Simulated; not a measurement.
Question: Neutral bohrium, [Rn] 5f14 6d5 7s2. All-electron calculation, non-relativistic Kohn-Sham, PBE, spin-polarised, spherical densities, point nucleus. Program: a radial shooting solver on a logarithmic mesh with Libxc functionals. Every spin shell is full or empty, so the densities are truly spherical. Functionals are evaluated on that one density, not self-consistently. Rank these orbital-free kinetic functionals by their error against the exact value of the orbitals, and give that value: Thomas-Fermi, von Weizsacker, TF + vW/9, LC94, APBEK, Perdew 92, Thakkar, Pearson, PG1.

Answer: Exact: 36733.1 hartree. From best to worst, with 100 (|E| - |E exact|)/|E exact| (equal figures are ties): LC94 +0.04, APBEK +0.06, Perdew 92 -0.62, TF + vW/9 -0.62, Pearson -0.75, Thakkar -0.85, Thomas-Fermi -4.19, PG1 +11.10, von Weizsacker -67.91.

The calculation behind this took 0.52 s of wall time on one thread (processor not recorded).
